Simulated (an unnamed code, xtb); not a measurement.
One start relaxed at several levels (xtb for GFN2-xTB, else the unnamed code in def2-TZVP; the unnamed code runs restricted): C2H9FSi2 (intended: SMILES C[Si](C)(F)[SiH3]), bond Si5-H13 stretched by 0.9 A.

```xyz
14

C      1.2042     0.2998    -1.3043
Si     0.0330     0.5235     0.1315
C     -1.7223     0.5881    -0.4995
F      0.3959     1.9597     0.9367
Si     0.2506    -1.1955     1.5386
H      0.9647    -0.6459    -1.8325
H      2.2468     0.2595    -0.9276
H      1.0965     1.1527    -2.0053
H     -2.4174     0.7190     0.3551
H     -1.9598    -0.3578    -1.0281
H     -1.8319     1.4413    -1.2000
H     -0.0672    -2.4442     0.8304
H      2.4809    -1.2798     2.3367
H     -0.6739    -1.0204     2.6684
```
Charge 0, spin multiplicity 1.

Bonds are judged by distance (1.2 times the sum of covalent radii, 1.32 for bridging hydrogen, 1.5 where pieces are held stiffly; atoms across a flat four-ring of two O, N, S or halogen bridges, and doubly bridged s-block atoms, are not joined).

```
level                                                     first stationary point  lowering from it (kcal/mol)  final structure  point group  C–Si bonds (Å)  F–Si bonds (Å)  Si–Si bonds (Å)  lowest mode (cm⁻¹)  rough cost (core-s, shared machine)
--------  ----------------------------------------------------------------------  ---------------------------  ---------------  -----------  --------------  --------------  ---------------  ------------------  -----------------------------------
GFN2-xTB  very flat minimum (lowest mode 10i cm⁻¹; its symmetry is not resolved)                          0.0       same bonds           Cs           1.903           1.635            2.312                 10i                                    -
PBE                                                                      minimum                          0.0       same bonds           Cs           1.876           1.635            2.362                  84                                  400
PBE0                                                                     minimum                          0.0       same bonds           Cs             ___             ___              ___                  86                                  800
```

**Question.** Estimate the withheld PBE0 entries.

**Answer.** 
- PBE0, C–Si bonds (Å): 1.864
- PBE0, F–Si bonds (Å): 1.615
- PBE0, Si–Si bonds (Å): 2.353
